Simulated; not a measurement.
Reactions of `[CH3][Al]([Cl])[SiH](O)F`.

Calculated with an electronic-structure code (gas phase, PBE0-D4/def2-TZVP geometries, no zero-point term in ΔE). CBS: MP2 limit from def2 TZ/QZ plus the TZ coupled-cluster correction, frozen cores. DFT in def2-TZVPP. B3LYP here is the variant with VWN-RPA as its local correlation; programs differ in this. Each species was taken in one conformer, which may not be the lowest.

```tsv
reaction	ωB97X-V (kJ/mol)	B3LYP-D4 (kJ/mol)
`[CH3][Al]([Cl])[SiH](O)F` + `O[SiH2]F` → `O[SiH](F)O[SiH2]F` + `[CH3][AlH][Cl]`	-151	-151
`[CH3][Al]([Cl])[SiH](O)F` + `O=C/C=C\O` → `[CH3][Al-]1([Cl])[O]C=CC=[O+]1` + `O[SiH2]F`	-281	-281
`[CH3][Al]([Cl])[SiH](O)F` + `C[SiH2]C(O)F` → `O[C@@H](F)[Si@H](O)F` + `C[SiH2][Al]([CH3])[Cl]`	-17	-15
`[CH3][Al]([Cl])[SiH](O)F` + `SBS` → `O[SiH](F)S` + `[CH3][Al]([Cl])[BH]S`	12	16
```

(1) Give the CCSD(T)/CBS values in the same order. (Best estimate.)

Largest T1 diagnostic: 0.018, for `O=C/C=C\O`.

Answers

(1) The program gave: -154, -284, -18, 7 kJ/mol.

Wall-clock times of runs on species here: PBE0-D4/def2-TZVP vibrational analysis (9 runs), 38 s to 4.2 min each. They ran on 2 to 4 threads of various AMD EPYC and Arm Neoverse processors (where recorded), plus one NVIDIA H100 GPU for one of the runs. Some shared hosts and GPUs; development build.
